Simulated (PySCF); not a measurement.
C₂H₈Si, charge -2, singlet, geometry from GFN2-xTB of the parent state (a state made from the parent by changing its charge) (in this run its highest filled SCF level lies above zero, so its values depend strongly on the basis, on diffuse functions most of all); BLYP/STO-3G in PySCF.

The PySCF input:
```python
from pyscf import gto, scf, dft

mol = gto.Mole()
mol.atom = '''
    Si    0.036509   -0.433586   -0.365069
    C     1.531917    0.704416    0.028610
    C    -1.590660   -0.005894    0.559959
    H     0.467240   -1.527358    0.704050
    H    -0.371868    0.395331   -1.656872
    H     1.346210    1.751742   -0.212706
    H     2.390660    0.390371   -0.565822
    H     1.838065    0.660492    1.074445
    H    -2.376140   -0.693960    0.245314
    H    -1.949584    1.002029    0.348119
    H    -1.503247   -0.099576    1.643014
'''
mol.basis = 'sto-3g'
mol.charge = -2
mol.spin = 0
mol.verbose = 4
mol.build()

mf = dft.RKS(mol)
mf.xc = 'blyp'
mf.kernel()
mf.analyze()
```

Output, abridged:

```
PySCF version 2.14.0

[INPUT] verbose = 4
[INPUT] num. atoms = 11
[INPUT] num. electrons = 36
[INPUT] charge = -2
[INPUT] spin (= nelec alpha-beta = 2S) = 0
[INPUT] symmetry False subgroup None
[INPUT] Mole.unit = angstrom
[INPUT] Symbol           X                Y                Z      unit          X                Y                Z       unit  Magmom
[INPUT]  1 Si     0.036509000000  -0.433586000000  -0.365069000000 AA    0.068992011082  -0.819358791446  -0.689880426569 Bohr   0.0
[INPUT]  2 C      1.531917000000   0.704416000000   0.028610000000 AA    2.894903575565   1.331153317762   0.054065064424 Bohr   0.0
[INPUT]  3 C     -1.590660000000  -0.005894000000   0.559959000000 AA   -3.005911757301  -0.011138045778   1.058169150985 Bohr   0.0
[INPUT]  4 H      0.467240000000  -1.527358000000   0.704050000000 AA    0.882955634442  -2.886288314163   1.330461678000 Bohr   0.0
[INPUT]  5 H     -0.371868000000   0.395331000000  -1.656872000000 AA   -0.702728674490   0.747067318550  -3.131034303460 Bohr   0.0
[INPUT]  6 H      1.346210000000   1.751742000000  -0.212706000000 AA    2.543968206151   3.310312620898  -0.401956085052 Bohr   0.0
[INPUT]  7 H      2.390660000000   0.390371000000  -0.565822000000 AA    4.517692656953   0.737694276973  -1.069248615254 Bohr   0.0
[INPUT]  8 H      1.838065000000   0.660492000000   1.074445000000 AA    3.473439449149   1.248148987466   2.030406785908 Bohr   0.0
[INPUT]  9 H     -2.376140000000  -0.693960000000   0.245314000000 AA   -4.490253833624  -1.311394341403   0.463576274522 Bohr   0.0
[INPUT] 10 H     -1.949584000000   1.002029000000   0.348119000000 AA   -3.684179816834   1.893560378872   0.657849568757 Bohr   0.0
[INPUT] 11 H     -1.503247000000  -0.099576000000   1.643014000000 AA   -2.840725127574  -0.188171368580   3.104846478826 Bohr   0.0

nuclear repulsion = 111.847411595838
number of shells = 19
number of NR pGTOs = 81
number of NR cGTOs = 27
basis = sto-3g
ecp = {}

******** <class 'pyscf.dft.rks.RKS'> ********
method = RKS
initial guess = minao
damping factor = 0
level_shift factor = 0
DIIS = <class 'pyscf.scf.diis.CDIIS'>
diis_start_cycle = 1
diis_space = 8
diis_damp = 0
SCF conv_tol = 1e-09
SCF conv_tol_grad = None
SCF max_cycles = 50
direct_scf = True
direct_scf_tol = 1e-13
XC library pyscf.dft.libxc version 7.1.2
    S. Lehtola, C. Steigemann, M. J. T. Oliveira, and M. A. L. Marques,  SoftwareX 7, 1–5 (2018)
XC functionals = blyp
    A. D. Becke,  Phys. Rev. A 38, 3098 (1988)
    C. Lee, W. Yang, and R. G. Parr,  Phys. Rev. B 37, 785 (1988)
    B. Miehlich, A. Savin, H. Stoll, and H. Preuss,  Chem. Phys. Lett. 157, 200 (1989)
radial grids:
    Treutler-Ahlrichs [JCP 102, 346 (1995); DOI:10.1063/1.469408] (M4) radial grids

becke partition: Becke, JCP 88, 2547 (1988); DOI:10.1063/1.454033
pruning grids: <function nwchem_prune>
grids dens level: 3
symmetrized grids: False
atomic radii adjust function: <function treutler_atomic_radii_adjust>
small_rho_cutoff = 0
Set gradient conv threshold to 3.16228e-05
Initial guess from minao.
tot grids = 125880
init E= -365.695830935345
  HOMO = -0.0177134833119091  LUMO = 0.183948758358701  gap/eV = 5.48751
cycle= 1 E= -365.186804097268  delta_E= 0.509  |g|= 0.493  |ddm|= 4.25
  HOMO = 0.790667233449569  LUMO = 0.878974017961127  gap/eV = 2.40295
cycle= 2 E= -365.234593981901  delta_E= -0.0478  |g|= 0.39  |ddm|= 2.23
  HOMO = 0.72668193079441  LUMO = 0.822366657901671  gap/eV = 2.60371
cycle= 3 E= -365.288687458164  delta_E= -0.0541  |g|= 0.0574  |ddm|= 0.798
  HOMO = 0.714706158356066  LUMO = 0.825809070677785  gap/eV = 3.02326
cycle= 4 E= -365.290011611202  delta_E= -0.00132  |g|= 0.0179  |ddm|= 0.35
  HOMO = 0.718858265512115  LUMO = 0.823887817409291  gap/eV = 2.85800
cycle= 5 E= -365.290254151318  delta_E= -0.000243  |g|= 0.00192  |ddm|= 0.125
  HOMO = 0.719157778080218  LUMO = 0.824046608768241  gap/eV = 2.85417
cycle= 6 E= -365.29025589483  delta_E= -1.74e-06  |g|= 0.000445  |ddm|= 0.00838
  HOMO = 0.71911215045395  LUMO = 0.824025292523845  gap/eV = 2.85483
cycle= 7 E= -365.290255991566  delta_E= -9.67e-08  |g|= 6.16e-05  |ddm|= 0.00173
  HOMO = 0.719115686516494  LUMO = 0.824026957546734  gap/eV = 2.85478
cycle= 8 E= -365.290255993498  delta_E= -1.93e-09  |g|= 3.64e-06  |ddm|= 0.000212
  HOMO = 0.719114617731574  LUMO = 0.824027078496104  gap/eV = 2.85481
cycle= 9 E= -365.290255993507  delta_E= -9.32e-12  |g|= 1.26e-06  |ddm|= 2.5e-05
  HOMO = 0.719114621842988  LUMO = 0.824027036021484  gap/eV = 2.85481
Extra cycle  E= -365.290255993505  delta_E= 1.82e-12  |g|= 1.36e-06  |ddm|= 1.12e-05
converged SCF energy = -365.290255993505
**** SCF Summaries ****
Total Energy =                        -365.290255993505184
Nuclear Repulsion Energy =             111.847411595837997
One-electron Energy =                 -745.754242646534294
Two-electron Energy =                  268.616575057191085
Two-electron Coulomb Energy =          304.316511726609690
DFT Exchange-Correlation Energy =      -35.699936669418605
HOMO-LUMO gap [eV] =                     2.854812200501168
**** MO energy ****
MO #1   energy= -63.9366536154622  occ= 2
MO #2   energy= -9.21040453332388  occ= 2
MO #3   energy= -9.21032547086394  occ= 2
MO #4   energy= -4.10075254698526  occ= 2
MO #5   energy= -2.47126097854738  occ= 2
MO #6   energy= -2.46732076224546  occ= 2
MO #7   energy= -2.45110803345706  occ= 2
MO #8   energy= -0.131809456689042 occ= 2
MO #9   energy= -0.124252104976246 occ= 2
MO #10  energy= 0.129375861995645  occ= 2
MO #11  energy= 0.133544410563822  occ= 2
MO #12  energy= 0.13727325107497   occ= 2
MO #13  energy= 0.140301079549295  occ= 2
MO #14  energy= 0.188963552925083  occ= 2
MO #15  energy= 0.316509174535156  occ= 2
MO #16  energy= 0.399856459435533  occ= 2
MO #17  energy= 0.43882645632678   occ= 2
MO #18  energy= 0.719114621842988  occ= 2
MO #19  energy= 0.824027036021484  occ= 0
MO #20  energy= 0.837611699744503  occ= 0
MO #21  energy= 0.844889773398876  occ= 0
MO #22  energy= 0.857790610808033  occ= 0
MO #23  energy= 0.871463133279642  occ= 0
MO #24  energy= 0.876513456514045  occ= 0
MO #25  energy= 0.900495325962794  occ= 0
MO #26  energy= 0.942671063732337  occ= 0
 ** Mulliken pop on meta-lowdin orthogonal AOs  **
 ** Mulliken pop  **
pop of  0 Si 1s           1.99999
pop of  0 Si 2s           1.99924
pop of  0 Si 3s           1.38355
pop of  0 Si 2px          1.99694
pop of  0 Si 2py          1.99782
pop of  0 Si 2pz          1.99746
pop of  0 Si 3px          0.55212
pop of  0 Si 3py          1.13123
pop of  0 Si 3pz          1.02854
pop of  1 C 1s            1.99951
pop of  1 C 2s            1.09437
pop of  1 C 2px           1.19754
pop of  1 C 2py           1.06631
pop of  1 C 2pz           0.96216
pop of  2 C 1s            1.99951
pop of  2 C 2s            1.09437
pop of  2 C 2px           1.23462
pop of  2 C 2py           0.96799
pop of  2 C 2pz           1.02340
pop of  3 H 1s            1.48070
pop of  4 H 1s            1.47921
pop of  5 H 1s            1.05045
pop of  6 H 1s            1.05693
pop of  7 H 1s            1.04933
pop of  8 H 1s            1.05693
pop of  9 H 1s            1.05045
pop of  10 H 1s           1.04933
 ** Mulliken atomic charges  **
charge of    0Si =     -0.08689
charge of    1C =     -0.31990
charge of    2C =     -0.31990
charge of    3H =     -0.48070
charge of    4H =     -0.47921
charge of    5H =     -0.05045
charge of    6H =     -0.05693
charge of    7H =     -0.04933
charge of    8H =     -0.05693
charge of    9H =     -0.05045
charge of   10H =     -0.04933

WARN: System has nonzero charge -2; the dipole moment is origin-dependent.
Location of origin: [0. 0. 0.]

Dipole moment(X, Y, Z, Debye): -0.28395,  3.35629,  2.81809
```
